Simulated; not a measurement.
Values are calculated unless marked as measured or tabulated.
Bh, 107 electrons, occupied as [Rn] 5f14 6d4 7s2 7p1 (not the ground configuration). Code: a radial shooting solver on a logarithmic mesh with Libxc functionals. Model: Dirac Kohn-Sham, PBE, spin-unpolarised, spherical densities, finite nucleus; open shells fill j = l - 1/2 first; Fermi nuclear charge, rms radius 5.97 fm (estimated from 0.836 A^(1/3) + 0.57 fm).

Radial electron density D(r) = 4 pi r^2 rho(r):

r (bohr)   D(r) (e/bohr)
0.0004693          22.99
0.0005552          28.21
0.0006567          34.42
0.0007769          41.75
0.0009117          49.89
0.001078           59.73
0.001276           70.98
0.001509           83.62
0.001785           97.53
0.002112           112.5
0.002498           128.0
0.002955           143.5
0.003468           157.3
0.004102           169.9
0.004853           179.4
0.00574            184.7
0.006791           185.2
0.008033           180.9
0.009502           173.1
0.01124            164.3
0.01319            158.4
0.0156             158.2
0.01846            166.4
0.02184            182.1
0.02583            200.3
0.03056            212.9
0.03614            213.0
0.04276            200.0
0.05018            183.9
0.05936            176.7
0.07021            187.6
0.08306            208.0
0.09825            215.8
0.1162             196.8
0.1375             163.7
0.1626             146.2
0.1909             154.6
0.2258             166.3
0.2671             150.9
0.3159             110.6
0.3737             75.85
0.4421             64.36
0.523              64.97
0.6186             60.52
0.726              49.20
0.8588             36.17
1.016              25.81
1.202              17.93
1.422              11.84
1.682              7.527
1.989              4.862
2.353              3.293
2.762              2.288
3.267              1.463
3.864             0.8297
4.571             0.4090
5.407             0.1756
6.397            0.06599
7.567            0.02139
8.951           0.005763
10.5            0.001329
12.43          0.0002150

D(r) has 5 maxima, at r = 0.00632, 0.0334, 0.0952, 0.228, 0.523 bohr, and minima at 0.0144, 0.0584, 0.165, 0.456 bohr, inside which lie 2.18, 10.63, 30.34, 63.72 electrons.

Run time: the run behind this needed 0.23 s (wall time) on one thread (processor not recorded).
